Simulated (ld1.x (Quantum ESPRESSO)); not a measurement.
# Pseudopotential generation for indium (In): ultrasoft, PBEsol, fully relativistic.

```json
{"Element": "indium (In)", "Generator": "ld1.x (Quantum ESPRESSO) 7.5", "Type": "ultrasoft", "Functional": "PBEsol", "Relativity": "fully relativistic", "Frozen core": "[Kr] 4d10", "Valence charge": "3", "Reference configuration": "5s2 5p0.5 (charge +0.5)", "Partial waves": "5s (bound): rcut 1.75, rcutus 1.85 bohr; 5s channel at 2.25 Ry: rcut 1.75, rcutus 1.85 bohr; 5p (bound): rcut 2.30, rcutus 2.60 bohr; 5p channel at 0.05 Ry: rcut 2.30, rcutus 2.60 bohr; 5d channel at 0.25 Ry: rcut 2.35, rcutus 2.75 bohr; 5d channel at 1.85 Ry: rcut 2.35, rcutus 2.75 bohr", "Local potential": "all-electron potential smoothed inside 2.30 bohr (lloc = -2)", "Core correction": "Bessel-smoothed model core inside 1.20 bohr", "Augmentation charge": "built from norm-conserving waves at rcut, not smoothed further"}
```

Open shells are filled in proportion to 2j + 1 (rel_dist='average').

All-electron outer shells of the reference configuration (PBEsol, scalar-relativistic, ld1.x):

| shell | level (eV) | outermost node (bohr) | outermost maximum (bohr) |
| --- | --- | --- | --- |
| 5s | -11.45 | 1.02 | 2.13 |
| 5p | -5.31 | 1.14 | 2.74 |

Q: Does the generator finish with these settings?

A: No. ld1.x (Quantum ESPRESSO) 7.5 stopped with "run_pseudo: Errors in PS-KS equation": the pseudo-atom solver did not find the valence states with the expected number of nodes, which is the usual sign of a ghost state. Before that it printed "Warning: n=1, l=0 expected 0 nodes, found 1".

The run behind this lasted 1 s of wall time on one thread (processor not recorded).
